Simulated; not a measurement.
Geometry (Å), basis STO-3G:
```xyz
2

K      0.00000     0.00000    -2.65870
I      0.00000     0.00000     0.95312
```

Output of a run of the program:

```
WARN dft: RAYON_NUM_THREADS=1 ignored (pool sized by the plan → 1); use --threads N
Functional definition: HF
integrals: 0.02 GiB planned
439 factors; integrals over basis functions are off by at most 1.1e-4 eV
mean field: 0.16 GiB planned
mean field evaluation 1: about -202553.5341 eV, gradient 4.1e0 eV
mean field evaluation 2: about -202553.5345 eV, gradient 4.1e0 eV
mean field evaluation 4: about -202553.7466 eV, gradient 2.0e-1 eV
mean field evaluation 8: about -202553.7475 eV, gradient 2.1e-6 eV
mean field evaluation 16: about -202553.7475 eV, gradient 7.0e-7 eV
mean field evaluation 32: about -202553.7469 eV, gradient 7.9e-2 eV
mean field evaluation 64: about -202553.2058 eV, gradient 1.1e-4 eV
mean field evaluation 96: about -202553.2058 eV, gradient 2.4e-6 eV
mean field -202553.74745864 eV, -7443.7129232438 hartree, gradient 2.1e-6 eV, S^2 0.750892; 9 other end points of the search recorded, 0 dependent functions left out
determinant -202553.74745864 eV, -7443.7129232438 hartree, with singles and doubles -202553.77486975 eV, -7443.7139305835 hartree
determinant -202553.20584145 eV, -7443.6930191791 hartree, with singles and doubles -202553.22251207 eV, -7443.6936318132 hartree
32 core orbitals not correlated
reference -202553.74745864 eV, -7443.7129232438 hartree; 4, 3 occupied and 4, 5 virtual orbitals, 439 factors
second order -0.02081965 eV of doubles, -0.00000000 eV of singles
coupled cluster: 0.04 GiB planned
cycle   1  -0.02750531 eV  change   -2.7e-3 eV  update   3.6e-3
cycle   2  -0.02781244 eV  change   -3.1e-4 eV  update   1.4e-3
cycle   3  -0.02791392 eV  change   -1.0e-4 eV  update   6.8e-4
cycle   4  -0.02796488 eV  change   -5.1e-5 eV  update   2.5e-4
cycle   5  -0.02799211 eV  change   -2.7e-5 eV  update   1.1e-4
cycle   6  -0.02800389 eV  change   -1.2e-5 eV  update   4.1e-5
cycle   7  -0.02801026 eV  change   -6.4e-6 eV  update   1.5e-5
cycle   8  -0.02801146 eV  change   -1.2e-6 eV  update   3.1e-6
perturbative correction -0.00013609 eV, -0.0000050012 hartree
Total energy: -202553.77560619 eV, -7443.7139576472 hartree
```

Problem. Write an input that produces this run.

Solution. This is not unique; one that fits is 
Input:
```yaml
crystal:
  periodic: [false, false, false]
  atoms:
    - {symbol: K, position_ang: [-0.00000000, -0.00000000, -2.65869666]}
    - {symbol: I, position_ang: [0.00000000, 0.00000000, 0.95311767]}
basis:
  gaussian:
    orbitals: STO-3G
total_charge: 1
magnetization: {spin_polarized: true, initial_magnetization: 1}
correlation: {method: ccsd_t, electrons: outside_noble_gas}
```
